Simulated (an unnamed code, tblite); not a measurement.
Removing an electron: InMe2F (C2H6FIn). Total charge 0; singlet. Geometry: B3LYP-D4/def2-SVP. The unnamed code, gas phase; energy differences of separate SCF runs; the oxidised species was run as a doublet alone.

```xyz
10

In    0.402   -0.189    0.004
C     0.326    1.294   -1.573
H     0.189    2.295   -1.136
H    -0.515    1.087   -2.251
H     1.271    1.261   -2.131
C    -0.814   -1.063    1.569
H    -1.663   -1.604    1.122
H    -1.206   -0.278    2.232
H    -0.194   -1.763    2.145
F     2.204   -1.040    0.019
```

In the def2 sets In takes a core potential; there is no spin–orbit coupling. The xTB rows come from tblite.

Estimate orbital energies and vertical ionisation energies at: GFN1-xTB; GFN2-xTB; PBE-D4/def2-TZVP; r2SCAN-D4/def2-TZVP; PBE0-D4/def2-TZVP.


```csv
level,−HOMO (eV),vertical IE (eV),−LUMO (eV),HOMO–LUMO gap (eV)
GFN1-xTB,10.95,13.81,6.22,4.74
GFN2-xTB,10.81,13.83,7.07,3.74
PBE-D4/def2-TZVP,6.46,9.39,1.75,4.71
r2SCAN-D4/def2-TZVP,6.72,9.45,1.48,5.23
PBE0-D4/def2-TZVP,7.69,9.67,1.04,6.66
```

 Raw xTB energy differences between charge states are shifted by several eV; the methods need an empirical correction for them.

Timing: 10 timed runs behind this (inputs of 10 atoms) took up to 6 s of wall time each (median 2.7 s), on 1 to 4 threads of Intel Xeon at 2.5 GHz. The hosts were shared, and the unnamed code was a development build.
